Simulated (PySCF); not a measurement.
PySCF input (CCSD(T)/cc-pVDZ):

```python
from pyscf import gto, scf, mp, cc as ccmod

mol = gto.M(
    atom='''
    B    -0.91474652   -0.10148148   -0.02466265
    N     0.52235394   -0.06411667    0.01039311
    H    -1.26973164    1.09815991    0.00322334
    H     1.12003754    0.76684294    0.04962353
    H     1.06694913   -0.90877879   -0.00228534
    ''',
    basis='cc-pvdz',
    charge=-1,
    spin=0,
    verbose=4,
)

mf = scf.RHF(mol)
mf.conv_tol = 1e-10
mf.max_cycle = 100
mf.kernel()
mp2 = mp.MP2(mf, frozen=2).run()
cc = ccmod.CCSD(mf, frozen=2)
cc.max_cycle = 100
cc.kernel()
et = cc.ccsd_t()
print(f'E(CCSD(T)) = {cc.e_tot + et:.9f}')
```

End of the output:

```
Extra cycle  E= -80.7781749820516  delta_E= -7.39e-13  |g|= 3.04e-07  |ddm|= 3.01e-06
converged SCF energy = -80.7781749820516

******** <class 'pyscf.mp.mp2.RMP2'> ********
nocc = 6, nmo = 41
frozen orbitals 2
E(RMP2) = -81.0461721212065  E_corr = -0.267997139154926
E(SCS-RMP2) = -81.04705734392  E_corr = -0.268882361868366
E_corr(same-spin) = -0.0608240828279362
E_corr(oppo-spin) = -0.20717305632699

******** <class 'pyscf.cc.ccsd.CCSD'> ********
CC2 = 0
CCSD nocc = 6, nmo = 41
frozen orbitals 2
max_cycle = 100
direct = 0
conv_tol = 1e-07
conv_tol_normt = 1e-05
diis_space = 6
diis_start_cycle = 0
diis_start_energy_diff = 1e+09
Init t2, MP2 energy = -81.0461721212273  E_corr(MP2) -0.267997139175676
Init E_corr(CCSD) = -0.267997139175761
cycle = 1  E_corr(CCSD) = -0.285419447466867  dE = -0.0174223083  norm(t1,t2) = 0.0521395
cycle = 2  E_corr(CCSD) = -0.293040940169317  dE = -0.0076214927  norm(t1,t2) = 0.0196788
cycle = 3  E_corr(CCSD) = -0.295659330196361  dE = -0.00261839003  norm(t1,t2) = 0.0106961
cycle = 4  E_corr(CCSD) = -0.296668393108488  dE = -0.00100906291  norm(t1,t2) = 0.0042188
cycle = 5  E_corr(CCSD) = -0.296446352722641  dE = 0.000222040386  norm(t1,t2) = 0.00195953
cycle = 6  E_corr(CCSD) = -0.296419514605959  dE = 2.68381167e-05  norm(t1,t2) = 0.000751822
cycle = 7  E_corr(CCSD) = -0.296445678657304  dE = -2.61640513e-05  norm(t1,t2) = 0.000396294
cycle = 8  E_corr(CCSD) = -0.296451949142186  dE = -6.27048488e-06  norm(t1,t2) = 0.000128559
cycle = 9  E_corr(CCSD) = -0.296450348165233  dE = 1.60097695e-06  norm(t1,t2) = 5.34148e-05
cycle = 10  E_corr(CCSD) = -0.296450310220072  dE = 3.79451606e-08  norm(t1,t2) = 1.34656e-05
cycle = 11  E_corr(CCSD) = -0.296449846257847  dE = 4.63962226e-07  norm(t1,t2) = 5.61722e-06
cycle = 12  E_corr(CCSD) = -0.296449658628765  dE = 1.87629081e-07  norm(t1,t2) = 2.46258e-06
cycle = 13  E_corr(CCSD) = -0.296449620074371  dE = 3.85543945e-08  norm(t1,t2) = 1.18534e-06
CCSD converged
E(CCSD) = -81.07462460212598  E_corr = -0.2964496200743707
CCSD(T) correction = -0.00830104328298507
E(CCSD(T)) = -81.082925645
```
